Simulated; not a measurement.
The lawrencium ion Lr2+, configuration [Rn] 5f14 7s1.

Calculated with a radial shooting solver on a logarithmic mesh with Libxc functionals: Dirac Kohn-Sham, PBEsol, spin-unpolarised, spherical densities, finite nucleus; Fermi nuclear charge, rms radius 5.95 fm (estimated from 0.836 A^(1/3) + 0.57 fm).

Energy parts (Ry):
| part | energy |
|---|---|
| total | -75434.1606 |
| kinetic | 99260.9530 |
| electron-nucleus | -201062.1514 |
| Hartree | 27537.4593 |
| exchange-correlation | -1170.4215 |

Orbitals (lengths in bohr, moments of r in powers of bohr):
orbital  occ.  eigenvalue (Ry)   <1/r>       <r^4>
1s1/2       2        -11261.52   152.5   1.048e-07
2s1/2       2        -2200.991   39.71  0.00001333
2p1/2       2        -2135.226   39.86   7.275e-06
2p3/2       4        -1633.483   26.01  0.00001721
3s1/2       2        -575.6180   14.21   0.0004741
3p1/2       2        -544.4863   14.16   0.0003911
3p3/2       4        -425.5290   10.47   0.0007290
3d3/2       4        -376.5684   10.38   0.0004476
3d5/2       6        -354.2643   9.734   0.0005295
4s1/2       2        -156.6631   6.090    0.009131
4p1/2       2        -141.9447   5.992    0.008994
4p3/2       4        -109.2204   4.731     0.01554
4d3/2       4        -86.05009   4.561     0.01528
4d5/2       6        -80.34737   4.333     0.01759
4f5/2       6        -49.80616   4.103     0.01575
4f7/2       8        -48.19415   4.018     0.01683
5s1/2       2        -37.54827   2.782      0.1442
5p1/2       2        -31.32591   2.673      0.1639
5p3/2       4        -22.61387   2.183      0.2882
5d3/2       4        -13.52168   1.965      0.4303
5d5/2       6        -12.24713   1.871      0.5065
5f5/2       6         -2.16453   1.369       2.716
5f7/2       8         -1.96884   1.325       3.218
6s1/2       2         -6.37260   1.155       3.439
6p1/2       2         -4.47018   1.032       5.372
6p3/2       4         -3.10241  0.8206       11.73
7s1/2       1         -1.33729  0.4229       143.1

The highest occupied level is 7s1/2 at -18.195 eV. Summed over all electrons, <r^2> = 56.96 bohr^2, which gives a Langevin (diamagnetic) susceptibility term of -45.1 x 10^-6 cm^3/mol. For comparison, the ionisation energy in NIST's Atomic Spectra Database is 21.80 eV (theoretical). In exact Kohn-Sham theory the highest level is minus the ionisation energy, but local and semilocal functionals leave it too shallow, through self-interaction and a potential that decays too fast; potentials with the right tail come closer. The density falls to 0.001 e/bohr^3 at r = 4.02 bohr. The electron density at the nucleus is 1.572e+07 e/bohr^3.

Beside tabulated values, note that spin-unpolarised runs miss the spin-polarisation part of the exchange energy of open shells.

Run time: the calculation behind this took 0.28 s on one thread (processor not recorded).
